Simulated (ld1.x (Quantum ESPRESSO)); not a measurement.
Nb TM: all-electron and pseudo phase curves

```
Element                 : niobium (Nb)
Generator               : ld1.x (Quantum ESPRESSO) 7.5
Type                    : norm-conserving Troullier–Martins (Kleinman–Bylander form)
Functional              : PBE
Relativity              : fully relativistic
Frozen core             : [Ar] 3d10
Valence charge          : 13
Reference configuration : 4s2 4p6 4d3 5s0 5p0 (charge +2)
Partial waves           : 4s (bound): rc 1.95 bohr; 4p (bound): rc 1.15 bohr; 4d (bound): rc 1.85 bohr
Local potential         : all-electron potential smoothed inside 1.30 bohr (lloc = -1)
Core correction         : none
```

Open shells are filled in proportion to 2j + 1 (rel_dist='average').

The phase is arctan(r·u′/u) with u = r·R(r), unwrapped; energies in Ry, scanned from -8 to 5 Ry. A pole is an energy at which the radial function vanishes at the test radius. The pseudo phase is shifted by a multiple of π to meet the all-electron one at the reference energy, and phase errors are pseudo minus all-electron; the curves can meet again beyond the range given. Levels narrower than the energy grid can be missing from the lists of poles.

Question: For each channel, where are the poles, and over which energies does the pseudopotential scatter like the atom?

Answer:

```json
{"channel": "s", "radius (bohr)": "2.15", "reference energy (Ry)": "-5.58", "poles, all-electron": "-5.30", "poles, pseudo": "-5.30, -0.85", "unbroken range about the reference energy with phases within 0.05 rad": "below -2.8", "phase error 1 Ry above the reference energy (rad)": "-0.005"}
{"channel": "p1/2", "radius (bohr)": "2.15", "reference energy (Ry)": "-3.92", "poles, all-electron": "-3.45", "poles, pseudo": "-3.45", "unbroken range about the reference energy with phases within 0.05 rad": "below 0.4", "phase error 1 Ry above the reference energy (rad)": "-0.001"}
{"channel": "p3/2", "radius (bohr)": "2.15", "reference energy (Ry)": "-3.76", "poles, all-electron": "-3.24", "poles, pseudo": "-3.24", "unbroken range about the reference energy with phases within 0.05 rad": "below 0.5", "phase error 1 Ry above the reference energy (rad)": "-0.001"}
{"channel": "d3/2", "radius (bohr)": "2.15", "reference energy (Ry)": "-1.41", "poles, all-electron": "-0.12", "poles, pseudo": "-0.13", "unbroken range about the reference energy with phases within 0.05 rad": "below 3.2", "phase error 1 Ry above the reference energy (rad)": "-0.001"}
{"channel": "d5/2", "radius (bohr)": "2.15", "reference energy (Ry)": "-1.40", "poles, all-electron": "-0.08", "poles, pseudo": "-0.09", "unbroken range about the reference energy with phases within 0.05 rad": "below 3.2", "phase error 1 Ry above the reference energy (rad)": "-0.001"}
```

A Bessel basis up to 400 Ry misses an occupied level by 0.12 Ry, so cutoffs and ghosts were not judged.

Phases in the p1/2 channel:

```
E (Ry)  all-electron  pseudo
 -8.00         1.365   1.365
 -7.76         1.359   1.359
 -7.52         1.353   1.353
 -7.28         1.345   1.345
 -7.04         1.337   1.337
 -6.80         1.328   1.328
 -6.56         1.318   1.318
 -6.32         1.306   1.305
 -6.08         1.290   1.290
 -5.84         1.272   1.272
 -5.60         1.248   1.248
 -5.36         1.216   1.215
 -5.12         1.168   1.168
 -4.88         1.091   1.090
 -4.64         0.938   0.937
 -4.40         0.531   0.529
 -4.16        -0.564  -0.565
 -3.92        -1.246  -1.246
 -3.68        -1.470  -1.470
 -3.44        -1.574  -1.574
 -3.20        -1.635  -1.635
 -2.96        -1.678  -1.678
 -2.72        -1.711  -1.712
 -2.48        -1.739  -1.740
 -2.24        -1.764  -1.765
 -2.00        -1.788  -1.790
 -1.76        -1.812  -1.815
 -1.52        -1.837  -1.841
 -1.28        -1.864  -1.869
 -1.04        -1.895  -1.900
 -0.80        -1.929  -1.937
 -0.56        -1.969  -1.980
 -0.32        -2.018  -2.033
 -0.08        -2.079  -2.100
  0.16        -2.157  -2.188
  0.40        -2.261  -2.307
  0.64        -2.403  -2.474
  0.88        -2.601  -2.711
  1.12        -2.869  -3.025
  1.36        -3.198  -3.382
  1.60        -3.531  -3.704
  1.84        -3.807  -3.948
  2.08        -4.011  -4.121
  2.32        -4.157  -4.244
  2.56        -4.263  -4.334
  2.80        -4.342  -4.402
  3.04        -4.403  -4.454
  3.28        -4.451  -4.497
  3.52        -4.490  -4.531
  3.76        -4.523  -4.561
  4.00        -4.550  -4.585
  4.24        -4.573  -4.607
  4.48        -4.594  -4.627
  4.72        -4.612  -4.644
  4.96        -4.628  -4.659
```

Timing: the run behind this took 2 s (wall time) on one thread (processor not recorded).
